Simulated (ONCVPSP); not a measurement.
**Pseudopotential generation for Li (Z = 3): ONCV, PBE, scalar-relativistic.**

ONCVPSP 4.0.1 was run on this input:

```
# ATOM AND REFERENCE CONFIGURATION
# atsym  z   nc   nv     iexc    psfile
  Li 3.00    1    1        4      upf
#
#   n    l    f
    1    0    2.00
    2    0    1.00
#
# PSEUDOPOTENTIAL AND OPTIMIZATION
# lmax
    1
#
#   l,   rc,      ep,       ncon, nbas, qcut
    0    2.10    0.00    5    8    2.60
    1    2.10    0.25    3    7    3.50
#
# LOCAL POTENTIAL
# lloc, lpopt,  rc(5),   dvloc0
    0    5    2.10    0.00
#
# VANDERBILT-KLEINMAN-BYLANDER PROJECTORs
# l, nproj, debl
    0    0    3.80
    1    1    3.80
#
# MODEL CORE CHARGE
# icmod, fcfact, rcfact
    3    4.00    1.50
#
# LOG DERIVATIVE ANALYSIS
# epsh1, epsh2, depsh
   -2.00    5.00    0.02
#
# OUTPUT GRID
# rlmax, drl
    6.00    0.01
#
# TEST CONFIGURATIONS
# ncnf
    2
# nvcnf
#   n    l    f
    1
    2    0    0.50
#
    2
    2    0    0.00
    2    1    1.00
#
```

Command:

```bash
oncvpsp.x < Li.dat > Li.out
```

Resulting log (shortened: citation, most of the input echo, consistency checks and plot data are left out):

```
ONCVPSP  (Optimized Norm-Conservinng Vanderbilt PSeudopotential)
scalar-relativistic version 4.0.1

#   n    l    f        energy (Ha)
    1    0    2.00    -1.9056244E+00
    2    0    1.00    -1.0562447E-01

Reference configufation results
  iterations    24
  all-electron total energy (Ha)   -7.45219754D+00

Begin loop to  construct optimized pseudo wave functions
and semi-local pseudopoentials for all angular momenta

Calculating optimized projector #   1

 for l=   0

    Fraction of norm inside rc  0.114649
    Optimizing pswf for qcut=   2.61 a_B^-1,  ecut=   3.40 Ha
    Residual kinetic energy error=  1.60D-04 Ha

    Energy error per electron        Cutoff
         Ha          eV             Ha
         0.01000     0.27211        0.39
         0.00100     0.02721        2.14
         0.00010     0.00272        6.08
         0.00001     0.00027       30.91

   Wellstate for l =  1  n =  3
     eigenvalue =   0.2500
     asymptotic potential =   0.7500
     half-point radius =  8.7281

Calculating optimized projector #   1

 for l=   1

    Fraction of norm inside rc  0.178429
    Optimizing pswf for qcut=   3.50 a_B^-1,  ecut=   6.13 Ha
    Residual kinetic energy error=  3.06D-04 Ha

    Energy error per electron        Cutoff
         Ha          eV             Ha
         0.01000     0.27211        2.49
         0.00100     0.02721        4.91
         0.00010     0.00272       11.90
         0.00001     0.00027       37.97

Construct Vanderbilt / Kleinmman-Bylander projectors

Model core correction analysis
  based on d2Exc/dn_idn_j

d2excae - all-electron derivatives

   -5.026975D-02

d2excps - pseudofunction derivatives with no core correction

   -5.376364D-02

rms 2nd derivative error    3.493884E-03

rmatch, rhocmatch    1.6183    0.0397

Teter function model core charge with specified parameters

d2excps - pseudofunction derivatives with core correction

   -5.220416D-02

rms 2nd derivative error    1.934407E-03

Pseudoatom total energy   -0.193054

Diagnostic tests using Vanderbilt-Kleinman-Bylander pseudopotentials
  1 or more projectors used as specified by nproj input data

   l    rcore       rmatch      e in        delta e   norm test  slope test

   0   2.1055991   2.1695296  -0.1056245   0.0000000   1.0000012   1.0000008

   1   2.1055991   2.1695296   0.2500000  -0.0000740   0.9999880   0.9999880

 Testing for bound ghosts
   n   l    E NL Schr. Eq   E Basis Diag.   E Cutoff

   2   1       -0.039838        0.013084     34.58

 Testing for highly-localized positive-energy ghosts
       l    <radius>/rc     E Basis Diag.   E Cutoff

Test configuration 0

   n   l     f        eae           eps        diff
   1   0  2.0000   -1.90562444
   2   0  1.0000   -0.10562447   -0.10562445    2.06D-08

    Total energies and differences
      AE_ref= -7.45219754D+00  AE_tst= -7.45219754D+00  dif=  0.00D+00
      PS_ref= -1.93054446D-01  PS_tst= -1.93054446D-01  dif=  4.44D-16
      PSP excitation error= -4.44D-16

Test configuration 1

   n   l     f        eae           eps        diff
   1   0  2.0000   -2.04910014
   2   0  0.5000   -0.19634943   -0.19500605    1.34D-03

    Total energies and differences
      AE_ref= -7.45219754D+00  AE_tst= -7.37691231D+00  dif=  7.53D-02
      PS_ref= -1.93054446D-01  PS_tst= -1.17985171D-01  dif=  7.51D-02
      PSP excitation error=  2.16D-04

Test configuration 2

psatom: WARNING lschvkbb convergence error n,l,iter=   2   1   2
ea(ii),et,emin,emax -1.745293E-01 -1.919823E-01 -1.919823E-01 -1.919823E-01
run_config: WARNING for fully non-local PS atom, stg. 2
 WARNING no output for configuration 3
```

The run took about 1.7 s on one core of a shared server CPU.
